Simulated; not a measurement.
The numbers below are computed, except where a source is named.
Po III, 82 electrons, occupied as [Hg] 6p1 5f1 (not the ground configuration). Code: a radial shooting solver on a logarithmic mesh with Libxc functionals. Model: Dirac Kohn-Sham, LDA (Slater exchange, Perdew-Wang correlation), spin-unpolarised, spherical densities, finite nucleus; open shells fill j = l - 1/2 first; Fermi nuclear charge, rms radius 5.5628 fm.

Unscreened Slater integrals over Kohn-Sham orbitals (hartree). Large and small components are both included. Empty in this configuration: 6p3/2.

F0(5f5/2,5f5/2): 0.21321
F2(5f5/2,5f5/2): 0.10085
F4(5f5/2,5f5/2): 0.063383
F0(5f5/2,6p1/2): 0.26832
G2(5f5/2,6p1/2): 0.088113
F0(5f5/2,6s1/2): 0.27639
G3(5f5/2,6s1/2): 0.060947
F0(5f5/2,5d5/2): 0.29212
F2(5f5/2,5d5/2): 0.065973
F4(5f5/2,5d5/2): 0.031396
G1(5f5/2,5d5/2): 0.049479
G3(5f5/2,5d5/2): 0.029108
G5(5f5/2,5d5/2): 0.020214
F0(5f5/2,6p3/2): 0.26150
F2(5f5/2,6p3/2): 0.11481
G2(5f5/2,6p3/2): 0.094501
G4(5f5/2,6p3/2): 0.063199
F0(6p1/2,6p1/2): 0.39953
F0(6p1/2,6s1/2): 0.42624
G1(6p1/2,6s1/2): 0.28805
F0(6p1/2,5d5/2): 0.48239
G3(6p1/2,5d5/2): 0.065722
F0(6p1/2,6p3/2): 0.37796
G2(6p1/2,6p3/2): 0.20006
F0(6s1/2,6s1/2): 0.46115
F0(6s1/2,5d5/2): 0.54170
G2(6s1/2,5d5/2): 0.11453
F0(6s1/2,6p3/2): 0.39903
G1(6s1/2,6p3/2): 0.23882
F0(5d5/2,5d5/2): 0.76169
F2(5d5/2,5d5/2): 0.40007
F4(5d5/2,5d5/2): 0.26848
F0(5d5/2,6p3/2): 0.44139
F2(5d5/2,6p3/2): 0.14214
G1(5d5/2,6p3/2): 0.050374
G3(5d5/2,6p3/2): 0.044836
F0(6p3/2,6p3/2): 0.36047
F2(6p3/2,6p3/2): 0.19748

Run time: the run behind this took 0.18 s of wall time on one thread (processor not recorded).
